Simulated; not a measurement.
Total energies of LaCp2(fmdMe) (C₁₃H₁₇LaN₂) from the program at PBE0-D4/def2-TZVP, gas phase (1 Eh = 27.2114 eV = 2625.5 kJ/mol). The reference geometry is relaxed at r2SCAN-D4/def2-SVP.

```json
{"state": "charge 0 singlet", "geometry": "reference", "energy (Eh)": "-646.33570"}
{"state": "charge 1 doublet", "geometry": "reference", "energy (Eh)": "-646.06698"}
{"state": "charge 1 doublet", "geometry": "relaxed at r2SCAN-D4/def2-SVP", "energy (Eh)": "-646.07795"}
{"state": "charge -1 doublet", "geometry": "reference", "energy (Eh)": "-646.33241"}
```

In the def2 sets La takes a core potential; there is no spin–orbit coupling. Single mean-field runs in def2-TZVP are fitted with def2-universal-jkfit.

Task: Work out the vertical ionisation energy to the doublet.

Result: E(charge 1 doublet) − E(charge 0 singlet) = -646.06698 − (-646.33570) = 0.26872 Eh = 7.31 eV. For comparison, −ε of the highest occupied level is 5.83 eV at this level, 1.48 eV less.

Task: Work out the vertical electron affinity, to the doublet.

Result: E(charge 0 singlet) − E(charge -1 doublet) = -646.33570 − (-646.33241) = -0.00329 Eh = -0.09 eV; so near zero that its sign isn't settled. The basis lacks diffuse functions, which makes affinities too small.

Task: Give the fundamental gap IE − EA, the Mulliken electronegativity (IE + EA)/2 and the hardness (IE − EA)/2.

Result: From the values in Eh: IE − EA = 0.26872 − (-0.00329) = 0.27201 Eh = 7.40 eV; (IE + EA)/2 = 3.61 eV; (IE − EA)/2 = 3.70 eV. The HOMO–LUMO gap of the same run is 4.79 eV, 2.61 eV smaller than the fundamental gap.

Task: How much does the charge 1 doublet relax, and what is the adiabatic ionisation energy?

Result: Relaxation: -646.06698 − (-646.07795) = 0.01097 Eh = 0.30 eV. Adiabatic ionisation energy: 0.25775 Eh = 7.01 eV, without zero-point energy. 

At PBE0-D4/def2-TZVP the highest occupied level of the charge -1 doublet lies above zero (up to 1.38 eV). Energy differences disagree on whether the electron is bound (positive means bound): -0.09 eV (vertical, to the charge 0 singlet, at PBE0-D4/def2-TZVP), but 0.05 eV at PBE-D4/def2-TZVP.

Time and hardware: 4 timed runs behind this (PBE0-D4/def2-TZVP single point; inputs of 33 atoms) needed 3.4 to 9.6 s of wall time each, on one NVIDIA H100 GPU, with 2 threads of AMD EPYC 7R13. Launch command: `dft run in.yaml --threads 2 --pin off --events-out ev --progress --plain --max-ram 22528MiB --backend cuda --devices 0, --max-vram 18GiB`. The hosts and some GPUs were shared with other jobs. The program was a development build.
